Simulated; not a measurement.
Reactions of C$_{3}$H$_{5}$ClSi (`C#C[SiH](C)Cl`).

Computed with an electronic-structure code on PBE0-D4/def2-TZVP structures; ΔE is electronic, products minus reactants. CBS: MP2 limit from def2 TZ/QZ plus the TZ coupled-cluster correction, frozen cores. This one scheme is used for every species. DFT in def2-TZVPP. def2 core potentials past Kr. For I outer-core shells are correlated without core-valence functions, which leaves a few kJ/mol of doubt a bond. One conformer a species, not always the lowest.

```csv
reaction,CCSD/CBS(def2) (eV),ωB97X-V (eV),CCSD(T)/CBS(def2) (eV)
`C#C[SiH](C)Cl` + `S[SiH2]Cl` → `C[SiH](Cl)S[SiH2]Cl` + `C#C`,-0.31,-0.32,-0.34
`C#C[SiH](C)Cl` + `N[SiH3]` → `C#CN[SiH3]` + `C[SiH2]Cl`,0.97,0.85,0.99
`C#C[SiH](C)Cl` + `NCN[SiH3]` → `C[SiH](Cl)CN` + `C#CN[SiH3]`,0.46,0.36,0.46
`C#C[SiH](C)Cl` + HI → `C[SiH](Cl)I` + `C#C`,-0.53,-0.49,-0.53
`C#C[SiH](C)Cl` + NH₃ → `C#CN` + `C[SiH2]Cl`,1.06,0.91,1.09
`C#C[SiH](C)Cl` + H₂ → `C[SiH2]Cl` + `C#C`,0.17,0.18,0.23
```

Largest T1 diagnostic: 0.013, for `C#C`.

Wall-clock times of runs on species here: PBE0-D4/def2-TZVP relaxation (14 runs), 0.15 to 26 s each. They ran on 2 to 4 threads of various AMD EPYC and Arm Neoverse processors (where recorded), plus one NVIDIA H100 GPU for one of the runs. Some shared hosts and GPUs; development build.
